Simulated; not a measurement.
Species: the thorium ion Th4+. Configuration: [Rn] (the NIST ground configuration). Calculated with a radial shooting solver on a logarithmic mesh with Libxc functionals: Dirac Kohn-Sham, PBE, spin-unpolarised, spherical densities, point nucleus.

Spin-orbit splittings of the eigenvalues, e(l+1/2) - e(l-1/2), with zeta = 2 splitting/(2l+1) and mean radii in bohr:

shell	occ.	splitting (eV)	zeta (eV)	<r> j=l-1/2	<r> j=l+1/2
2p	6	3435	2290	0.04745	0.05741
3p	6	786.8	524.5	0.1430	0.1610
3d	10	161.3	64.54	0.1390	0.1443
4p	6	202.8	135.2	0.3303	0.3663
4d	10	37.48	14.99	0.3643	0.3752
4f	14	9.556	2.730	0.3676	0.3731
5p	6	46.48	30.99	0.7285	0.8074
5d	10	6.851	2.740	0.9124	0.9406
6p	6	8.418	5.612	1.677	1.864

The run behind this took 0.19 s on one thread (processor not recorded).
